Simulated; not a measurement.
Harmonic frequencies (cm⁻¹) at PBE0-D4/def2-TZVP from the program: 96, 145, 309, 355, 408, 590, 740, 743, 843, 882, 935, 1953, 1969, 2193, 2201.

(1) Which molecule is it?
A. `F[SiH2][GaH2]`
B. `FB(F)OP`
C. `[AlH2][SiH2]Cl`
D. `[F][GaH][SiH3]`

Results:

(1) A.

Wall times of runs on species here: PBE0-D4/def2-TZVP vibrational analysis (4 runs), 40 to 85 s each. They ran on 2 to 4 threads of various Arm Neoverse and Intel Xeon processors (where recorded). Some shared hosts; development build.
